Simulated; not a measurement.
The same path of Cl2GeH2 + H2S (8 atoms, charge 0, multiplicity 1) was run twice with different band settings. Lost on the way: Ge1–H2, S6–H8. Made: Ge1–S6, H2–H8.

Level of theory: RKS B3LYP-D4/def2-SVP.

Relaxed end points:

```xyz
8
Properties=species:S:1:pos:R:3
Ge 0.398 0.010 -0.140
H 0.402 0.437 1.328
H 1.748 0.060 -0.867
Cl -0.973 1.284 -1.244
Cl -0.331 -2.033 -0.281
S -2.888 -0.041 1.892
H -2.963 0.616 0.712
H -2.595 -1.207 1.273
```

```xyz
8
Properties=species:S:1:pos:R:3
Ge -0.601 -0.643 -0.438
H 0.125 1.586 2.573
H 0.741 -0.898 0.260
Cl -0.681 1.388 -1.187
Cl -0.778 -1.941 -2.164
S -2.262 -1.003 0.994
H -3.213 -0.573 0.132
H -0.534 1.211 2.503
```

Common settings: spring 5.0 eV/Å²; optimiser quadratic models (default); start path through a guess of the saddle point; force threshold 0.05 eV/Å; end points relaxed.

| run | movable images | climbing image | iteration limit |
| --- | --- | --- | --- |
| 1 | 9 | yes | 31 |
| 2 | 2 | no | 60 |

(1) What does each run give, and how far can it be trusted?

Answers

(1) Run 1: converged after 24 iterations, highest image 2.271 eV above the first end. Neighbouring images differ by up to 2.3 eV, so the band resolves the path poorly. A vibrational analysis at the climbing image gives one clearly imaginary mode, 1455i cm⁻¹: a first-order saddle point.
Run 2: converged after 19 iterations, highest image 0.090 eV above the first end. No image climbed, so the highest image needn't sit at the top of the path. A band with more images between the same ends climbed to 2.27 eV, so this one has probably stepped over the top. So few images can step over the top or miss a turn of the path.
The orbitals stay closed-shell, which can raise the energy where a bond breaks towards radicals; this wasn't checked here.

Wall-clock times: B3LYP-D4/def2-SVP relaxation (2 runs, 8 atoms), 84 s to 2.4 min each; B3LYP-D4/def2-SVP vibrational analysis, 2.1 min; B3LYP-D4/def2-SVP path search (2 runs, 8 atoms), 2.5 to 14 min each. They ran on 2 threads of Intel Xeon Platinum 8259CL (Skylake/Cascade Lake). Launch command: `dft run input.yaml --threads 2 --pin off --max-ram 3072MiB --backend cpu --events-out ev --progress --plain --runs-dir out`. This isn't a like-for-like benchmark. The hosts were shared, and the program was a development build.
